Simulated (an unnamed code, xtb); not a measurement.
**Ranking isomers of C2H7ISi**

3 gas-phase structures of C2H7ISi, found in a search over its isomers (lower ones may exist). Each was relaxed with GFN2-xTB; where two conformers were screened, the lower at r2SCAN-D4/def2-SVP is listed:

A. `C[SiH](C)I`, a singlet
B. `[SiH3]CCI`, a singlet
C. `CC[SiH2]I`, a singlet

**Question.** Estimate their order in r2SCAN-D4/def2-SVP energy at these geometries, lowest first.

**Answer.** Calculated order at r2SCAN-D4/def2-SVP: A (0.000), C (0.569), B (1.930) eV.

Energies above the lowest of each column, in eV; the last columns are at PBE-D3(BJ)/def2-SVP geometries and were run for some of them only (a dash: not run or not comparable):

| structure | GFN2-xTB | HF/STO-3G | r2SCAN-D4/def2-SVP | PBE-D3(BJ)/def2-SVP | CCSD(T)/def2-SVP + ΔMP2/def2-TZVPP |
| --- | --- | --- | --- | --- | --- |
| A | 0.174 | 0.000 | 0.000 | 0.000 | 0.000 |
| C | 0.000 | 0.527 | 0.569 | 0.511 | 0.580 |
| B | 1.363 | 2.007 | 1.930 | – | – |

CCSD(T)/def2-SVP + ΔMP2/def2-TZVPP puts A lowest of those it was run on; GFN2-xTB picks C. Flexible structures stand in one conformer each, not always the lowest. Frequencies (PBE-D3(BJ)/def2-SVP) were run for A, C alone. Atoms past krypton carry core potentials in the def2 sets, without spin–orbit terms. ΔMP2 is the change of the MP2 energy from the smaller to the larger basis.

Programs: unnamed code, xtb 6.7.1.

Wall times with 11 atoms in the input: unnamed code (14 runs), 0.44 to 86 s each. They ran on 2 threads of Arm Neoverse V1. The times give a sense of scale. The hosts were shared, and the unnamed code was a development build.
